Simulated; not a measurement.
Reactions of C2H3NSSi, SMILES `N#C[SiH]1CS1`.

Computed with an electronic-structure code on PBE0-D4/def2-TZVP structures; ΔE is electronic, products minus reactants. CBS: MP2 limit from def2 TZ/QZ plus the TZ coupled-cluster correction, frozen cores. This one scheme is used for every species. def2 core potentials past Kr. For Sn outer-core shells are correlated without core-valence functions, which leaves a few kJ/mol of doubt a bond. One conformer a species, not always the lowest.

| reaction | CCSD(T)/CBS(def2) (kcal/mol) |
| --- | --- |
| `N#C[SiH]1CS1` + `CCO` → `CCOC#N` + `C1[SiH2]S1` | ? |
| `N#C[SiH]1CS1` + CH₄ → `C[SiH]1CS1` + `C#N` | 7.6 |
| `N#C[SiH]1CS1` + HCl → `Cl[SiH]1CS1` + `C#N` | -15.0 |
| `N#C[SiH]1CS1` + `N#[C][SnH3]` → `N#[C][SnH2][C]#N` + `C1[SiH2]S1` | 4.0 |

Task: Fill in the missing values. (An estimate is asked.)

Result: The calculation gave: `N#C[SiH]1CS1` + `CCO` → `CCOC#N` + `C1[SiH2]S1`: +24.7 kcal/mol.

Largest T1 diagnostic: 0.015, for `N#[C][SnH2][C]#N`.

Wall-clock times of runs on species here: PBE0-D4/def2-TZVP vibrational analysis (11 runs), 1.5 s to 3.3 min each. They ran on 2 threads of various AMD EPYC and Arm Neoverse processors (where recorded), plus one NVIDIA H100 GPU for one of the runs. Some shared hosts and GPUs; development build.
